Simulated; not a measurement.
C4H9FGeSi (`[CH3][GeH2][C]#C[SiH](C)F`). Charge 0, multiplicity 1. Correlated methods include outer-core shells of Ge, which these sets cover unevenly. Scalar relativity is left out up to krypton.

Cartesian coordinates in Å:
```
C 2.8839 1.4830 -0.2820
Ge 1.7880 0.8158 -1.7464
C 0.2020 0.0345 -1.0238
C -0.7968 -0.4682 -0.5500
Si -2.3027 -1.1780 0.1881
C -2.2726 -1.0131 2.0307
F -2.3684 -2.7296 -0.1992
H 3.7987 1.9312 -0.6717
H 3.1479 0.6647 0.3880
H 2.3328 2.2364 0.2812
H 1.3575 1.9486 -2.6912
H 2.5163 -0.2755 -2.5457
H -3.4897 -0.5269 -0.4141
H -2.2387 0.0424 2.3127
H -3.1657 -1.4588 2.4748
H -1.3925 -1.5064 2.4488
```

Problem. Give the diagnostics of a CCSD(T)/def2-TZVPP run (frozen core). (Best estimate.)

Solution. Computed: T1 = 0.0115, largest single amplitude 0.012, largest double 0.032, (T) share of the correlation energy 3.9 %, 9 CCSD cycles. The RHF solution is stable towards an unrestricted one. T1 lies under the customary mark of 0.02 for closed shells.
